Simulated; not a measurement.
Correlation energies from several functionals, in hartree. Species: Xe [Xe]; Sg6+ [Rn] 5f14; Ni5+ [Ar] 3d5. Calculated with a radial shooting solver on a logarithmic mesh with Libxc functionals: non-relativistic Kohn-Sham, PBE, spin-polarised, spherical densities, point nucleus. Every spin shell is full or empty, so the densities are truly spherical. Functionals are evaluated on that one density, not self-consistently.

functional       Xe     Sg6+     Ni5+
PW92        -5.1784  -11.164  -2.1030
PBEsol      -3.2957  -7.4646  -1.2172
LYP         -2.7456  -5.6837  -1.0809
P86         -3.3082  -7.5095  -1.2041
AM05        -4.8290  -10.589  -1.9340
TPSS        -2.9189  -6.7107  -1.0624
r2SCAN      -2.9247  -6.7614  -1.0539
Tao-Mo      -2.8186  -6.5988  -1.0011

Run times: 3 timed runs behind this took 0.13 to 0.3 s of wall time each, on one thread (processor not recorded).
